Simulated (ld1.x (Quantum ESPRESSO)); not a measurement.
Yb (Z = 70): PAW pseudisation with PBE, non-relativistic reference atom.

ytterbium (Yb), PAW, made with ld1.x (Quantum ESPRESSO) 7.5 (PBE, non-relativistic). Core [Kr] 4d10, reference 4f14 5s2 5p6 5d0 6s2 6p0. Waves: 5s (bound): rcut 1.75, rcutus 2.30 bohr; 6s (bound): rcut 1.75, rcutus 2.30 bohr; 5p (bound): rcut 2.30, rcutus 2.70 bohr; 6p (bound, empty): rcut 2.30, rcutus 2.70 bohr; 5d (bound, empty): rcut 2.10, rcutus 2.80 bohr; 5d channel at 2.45 Ry: rcut 2.10, rcutus 2.80 bohr; 4f (bound): rcut 1.25, rcutus 1.35 bohr; 4f channel at -0.25 Ry: rcut 1.25, rcutus 1.35 bohr. Local part: all-electron potential smoothed inside 1.35 bohr (lloc = -1). Core correction: Bessel-smoothed model core inside 0.90 bohr. Augmentation charge: BG, radius 1.00 bohr.

All-electron outer shells of the reference configuration (PBE, non-relativistic, ld1.x):

```tsv
shell	level (eV)	outermost node (bohr)	outermost maximum (bohr)
4p	-315.12	0.27	0.49
4d	-179.04	0.24	0.49
5s	-45.69	0.63	1.16
5p	-26.13	0.65	1.29
4f	-7.55	–	0.47
6s	-3.60	1.60	3.63
5d	-1.42	0.71	1.97
6p	-1.31	1.88	4.72
```

Results:

- Configuration tests: test run stopped at test 1 of 7 (negative rho)
- Lowest eigenvalue of the overlap operator: -0.65 (p channel); it is negative, so in a basis up to 400 Ry S is not positive definite and the file is unfit for use

The ghost test of this file was not conclusive. Its overlap operator is not positive definite in a basis up to 400 Ry (lowest eigenvalue s -0.0010, p -0.65), so the file is unfit for use: the generalised eigenproblem breaks down once the basis is large enough, and its test numbers describe a broken file.

Generation and tests took about 1.6 s on one core of a shared server CPU.
